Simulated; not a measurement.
CBrF3 (SMILES FC(F)(F)Br): from total energies to a heat of formation

CBrF3: 5 atoms, total charge 0, spin state singlet. As SMILES, `FC(F)(F)Br`. Geometry: relaxed at PBE0-D4/def2-TZVP.

Total energies at PBE/def2-SVP; the atoms run unrestricted:

```
species    state   energy (Eh)
  CBrF3  singlet  -2910.512498
      F  doublet    -99.539757
      C  triplet    -37.751236
     Br  doublet  -2573.407262
```

Harmonic wavenumbers at PBE0-D4/def2-TZVP, in cm⁻¹: 304, 304, 352, 553, 553, 772, 1095, 1237, 1237.

Measured heats of formation of the gaseous atoms at 298.15 K, in kJ/mol: F 79.4, C 716.9, Br 111.9. Spin-orbit lowering of the atoms at 298 K (mean of the ground term's levels less their thermal mean, from spectra), in kJ/mol: F 1.29, C 0.02, Br 14.69. Take 1 Eh = 2625.50 kJ/mol, 1 cm⁻¹ = 0.0119627 kJ/mol, RT = 2.479 kJ/mol.

Problem. What heat of formation follows?

Solution. 
1. Electronic atomisation energy: 3 × (-99.539757) + (-37.751236) + (-2573.407262) − (-2910.512498) = 0.734729 Eh = 1929.0 kJ/mol.
2. Zero-point energy: half the sum of the wavenumbers, 3203.5 cm⁻¹ = 38.3 kJ/mol.
3. Thermal vibrational enthalpy, Σ hcν̃/(exp(hcν̃/kT) − 1): 4.5 kJ/mol. Translation, rotation and pV of a non-linear molecule: 4 RT = 9.9 kJ/mol.
4. The 5 free atoms carry 5/2 RT each: 31.0 kJ/mol.
5. Spin-orbit coupling lowers the free atoms by 3 × 1.29 + 0.02 + 14.69 = 18.6 kJ/mol.
6. Atomisation enthalpy at 298 K: 1929.0 − 18.6 − 38.3 − 4.5 − 9.9 + 31.0 = 1888.7 kJ/mol.
7. Sum of the atoms' heats of formation: 1067.0 kJ/mol. Heat of formation: 1067.0 − 1888.7 = -821.7 kJ/mol.

The tabulated value is -652.2 kJ/mol (Active Thermochemical Tables), so this level is off by -169.5 kJ/mol, or 9.9 % of the atomisation enthalpy that the table implies (1719.0 kJ/mol). Gradient-corrected functionals often overbind somewhat. Relativity is left out. Anharmonicity and any spin-orbit splitting of the molecule are left out.

Cost: 5 timed runs behind this needed 0.38 to 26 s of wall time each (median 1.5 s), on 1 to 4 threads of Arm Neoverse V2. For example: PBE0-D4/def2-TZVP vibrational analysis, 26 s on 4 threads. Launch command of the longest: `dft run in.yaml --threads 4 --pin off --events-out ev --progress --plain --max-ram 10444MiB`. The hosts were shared, and the program was a development build.
